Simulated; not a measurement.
Computed with an electronic-structure code on PBE0-D4/def2-TZVP structures; ΔE is electronic, products minus reactants. CBS: MP2 limit from def2 TZ/QZ plus the TZ coupled-cluster correction, frozen cores. Each species was taken in one conformer, which may not be the lowest.

Reaction (substitution at a C–N bond): `BN(C)CF` + `OC(F)(F)F` → `FCOC(F)(F)F` + `BNC`

| species | CCSD(T)/CBS(def2) energy (Eh) |
| --- | --- |
| `BN(C)CF` | -259.62476 |
| `OC(F)(F)F` | -413.21409 |
| `FCOC(F)(F)F` | -551.64457 |
| `BNC` | -121.18426 |

(1) Work out ΔE.

Largest T1 diagnostic among the species: 0.012.

Results:

(1) ΔE = (-551.64457) + (-121.18426) − (-259.62476) − (-413.21409) = 0.01002 Eh = +6.3 kcal/mol.

In def2-TZVPP, CCSD(T) changes the Hartree–Fock value by +2.2 kcal/mol (the triples alone add +0.2 kcal/mol) and MP2 changes it by +3.3 kcal/mol.

Wall-clock times of runs on species here: CCSD(T)/def2-TZVPP single point (4 runs), 10 s to 5 min each. They ran on 2 to 4 threads of Arm Neoverse V1 or Arm Neoverse V2 (where recorded). Some shared hosts; development build.
